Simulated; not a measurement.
`C#[C][Hf]([F])([F])[F]` + `CCc1ccccc1` → `[F][Hf]([F])([F])[c]1ccccc1` + `C#CCC`  (formal exchange of groups at the Hf–C bond)

Program: an electronic-structure code. Geometries: PBE0-D4/def2-TZVP. ΔE: electronic, gas phase. CCSD(T)/CBS is the MP2 limit (def2-TZVPP, def2-QZVPP) plus CCSD(T) − MP2 in def2-TZVPP, frozen cores. DFT in def2-TZVPP. HSE06 is defined as in plane-wave codes. Elements past krypton have def2 core potentials. For Hf outer-core shells are correlated without core-valence functions, which leaves a few kJ/mol of doubt a bond. Each species was taken in one conformer, which may not be the lowest.

Is it downhill or uphill in electronic energy at CCSD(T)/CBS, and by how much? (An estimate is asked.)

The calculation gave: Uphill: ΔE = +0.58 eV.

What do these levels give: CAM-B3LYP-D4, r2SCANh, HSE06, MP2/def2-SVP, CCSD(T)/def2-SVP, CCSD(T)/def2-TZVPP? (Estimate.)

Computed: CAM-B3LYP-D4 0.56, r2SCANh 0.56, HSE06 0.51, MP2/def2-SVP 0.50, CCSD(T)/def2-SVP 0.50, CCSD(T)/def2-TZVPP 0.59 eV.

Largest T1 diagnostic among the species: 0.016.

At CCSD(T), def2-SVP lies −0.08 eV from the extrapolated value and def2-TZVPP +0.01 eV. From BLYP to BHLYP (50 % exact exchange), in def2-TZVPP and without D4, ΔE moves by +0.04 eV.

Wall times of runs on species here: PBE0-D4/def2-TZVP vibrational analysis (3 runs), 62 s to 3.1 min each. They ran on 4 threads of AMD EPYC 7R13 or Arm Neoverse V1, plus one NVIDIA H100 GPU for one of the runs. Shared hosts and GPUs; development build.
